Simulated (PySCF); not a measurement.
This script is equivalent to a calculation on Lr⁷³⁺ (lawrencium, charge +73).

```python
from pyscf import gto, scf, dft, mp, cc
mol = gto.M(atom="Lr 0 0 0", charge=73, spin=0, symmetry="D2h",
            basis=gto.etbs([(0, 17, 14, 2.5), (1, 14, 18, 2.5), (2, 7, 32, 2.5), (3, 4, 79, 2.7), (4, 4, 120, 2.7)]),
            nucmod="G")
mf = scf.UHF(mol).sfx2c1e()
mf.irrep_nelec = {'Ag': (6, 6), 'B1g': (1, 1), 'B2g': (1, 1), 'B3g': (1, 1), 'B1u': (2, 2), 'B2u': (2, 2), 'B3u': (2, 2)}
mf.kernel()
```

Task: What total energy does it give?

Result: -32416.35531 hartree (calculated).

Task: Which occupied shell lies highest, and where?

Result: 4s, at -6280.3 eV.

Spin-orbit coupling, which splits the p, d and f shells strongly at this Z, is absent.
